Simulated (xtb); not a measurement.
Species: C3H2O, SMILES `C#CC=O` (charge 0, multiplicity 1).

Question: Give a relaxed geometry from GFN2-xTB (xtb 6.7.1).

Answer: The molecule, propynal, is planar and has a single conformer; the relaxation ends at this geometry (the atoms follow the SMILES, hydrogens last).
Bond lengths (Å): C1–C2 1.202, C1–H5 1.051, C2–C3 1.431, C3–O4 1.200, C3–H6 1.109. Bond angles (°): C2–C1–H5 179.4, C1–C2–C3 179.9, C2–C3–O4 125.6, C2–C3–H6 112.2, O4–C3–H6 122.2.
